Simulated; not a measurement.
Species: Fr IV. Configuration: [Hg] 6p4. All-electron calculation, Dirac Kohn-Sham, HCTH/407, spin-unpolarised, spherical densities, finite nucleus; open shells fill j = l - 1/2 first; Fermi nuclear charge, rms radius 5.6951 fm. Program: a radial shooting solver on a logarithmic mesh with Libxc functionals.

Normalised radial functions P(r) = r R(r) (large component), r in bohr:

| r | 5p1/2 | 5d5/2 | 6p1/2 |
|---|---|---|---|
| 0.0022 | 0.0392 | 0.0001 | 0.0155 |
| 0.002957 | 0.0537 | 0.0002 | 0.0213 |
| 0.004008 | 0.0750 | 0.0005 | 0.0297 |
| 0.005388 | 0.1041 | 0.0012 | 0.0412 |
| 0.007245 | 0.1441 | 0.0028 | 0.0571 |
| 0.00974 | 0.1965 | 0.0062 | 0.0778 |
| 0.0131 | 0.2602 | 0.0135 | 0.1030 |
| 0.01775 | 0.3283 | 0.0288 | 0.1299 |
| 0.02386 | 0.3751 | 0.0577 | 0.1484 |
| 0.03208 | 0.3636 | 0.1093 | 0.1436 |
| 0.04313 | 0.2447 | 0.1908 | 0.0962 |
| 0.05799 | -0.0074 | 0.2983 | -0.0041 |
| 0.07796 | -0.3314 | 0.3968 | -0.1322 |
| 0.1057 | -0.5300 | 0.4044 | -0.2089 |
| 0.1421 | -0.3367 | 0.2209 | -0.1282 |
| 0.191 | 0.2460 | -0.1596 | 0.1052 |
| 0.2568 | 0.7399 | -0.5334 | 0.2908 |
| 0.3452 | 0.5150 | -0.5516 | 0.1719 |
| 0.4642 | -0.4109 | -0.0552 | -0.2128 |
| 0.6291 | -1.2395 | 0.6877 | -0.4502 |
| 0.8458 | -1.2550 | 1.1120 | -0.1807 |
| 1.137 | -0.7164 | 1.0028 | 0.4068 |
| 1.529 | -0.2395 | 0.5941 | 0.8174 |
| 2.055 | -0.0442 | 0.2336 | 0.7848 |
| 2.763 | -0.0039 | 0.0561 | 0.4555 |
| 3.745 | -0.0001 | 0.0069 | 0.1586 |
| 5.035 | 0.0000 | 0.0004 | 0.0296 |
| 6.77 | 0.0000 | 0.0000 | 0.0024 |

5p1/2: eigenvalue -198.61 eV, 3 radial nodes at r = 0.0576, 0.171, 0.413 bohr, <r> = 0.787 bohr, 90 % of the charge inside 1.13 bohr. 5d5/2: eigenvalue -83.590 eV, 2 radial nodes at r = 0.171, 0.475 bohr, <r> = 1.04 bohr, 90 % of the charge inside 1.53 bohr. 6p1/2: eigenvalue -40.847 eV, 4 radial nodes at r = 0.0574, 0.169, 0.398, 0.932 bohr, <r> = 1.92 bohr, 90 % of the charge inside 2.75 bohr.

Timing: the run behind this needed 0.24 s (wall time) on one thread (processor not recorded).
